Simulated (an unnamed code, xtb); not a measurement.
Molecule: N-germyl-N-methylmethanamine, C2H9GeN, net charge 0, singlet state. SMILES: C[N](C)[GeH3]

Atoms: C1, N2, C3, Ge4, H5, H6, H7, H8, H9, H10, H11, H12, H13. Bonds: C1-N2, C1-H5, C1-H6, C1-H7, N2-C3, N2-Ge4, C3-H8, C3-H9, C3-H10, Ge4-H11, Ge4-H12, Ge4-H13.

Optimised bond lengths (Å) and angles (degrees) at several levels: GFN-FF with xtb; GFN1-xTB with xtb; GFN2-xTB with xtb; HF/def2-TZVP with the unnamed code; SVWN5/def2-TZVP with the unnamed code; B3LYP-D3(BJ)/def2-TZVP with the unnamed code; wB97X-V/def2-TZVP with the unnamed code.

```
coordinate  GFN-FF  GFN1-xTB  GFN2-xTB  HF/def2-TZVP  SVWN5/def2-TZVP  B3LYP-D3(BJ)/def2-TZVP  wB97X-V/def2-TZVP
----------  ------  --------  --------  ------------  ---------------  ----------------------  -----------------
C1-N2        1.455     1.466     1.446         1.445            1.432                   1.452              1.452
C1-H5        1.091     1.098     1.098         1.093            1.116                   1.102         (withheld)
C1-H6        1.091     1.096     1.090         1.084            1.103                   1.091         (withheld)
C1-H7        1.091     1.092     1.094         1.087            1.108                   1.095         (withheld)
N2-C3        1.449     1.466     1.446         1.445            1.432                   1.452              1.452
N2-Ge4       1.904     1.881     1.821         1.830            1.831                   1.851         (withheld)
Ge4-H11      1.537     1.487     1.494         1.535            1.539                   1.537         (withheld)
Ge4-H13      1.538     1.499     1.514         1.547            1.555                   1.552              1.547
N2-C1-H5     110.6     112.6     112.7         113.1            113.5                   113.4         (withheld)
N2-C1-H6     110.0     108.8     109.2         110.7            110.8                   110.4              110.4
```

### Question
What belongs in the gaps?

### Answer

- C1-H5, wB97X-V/def2-TZVP: 1.104
- C1-H6, wB97X-V/def2-TZVP: 1.094
- C1-H7, wB97X-V/def2-TZVP: 1.097
- N2-Ge4, wB97X-V/def2-TZVP: 1.839
- Ge4-H11, wB97X-V/def2-TZVP: 1.534
- N2-C1-H5, wB97X-V/def2-TZVP: 113.2
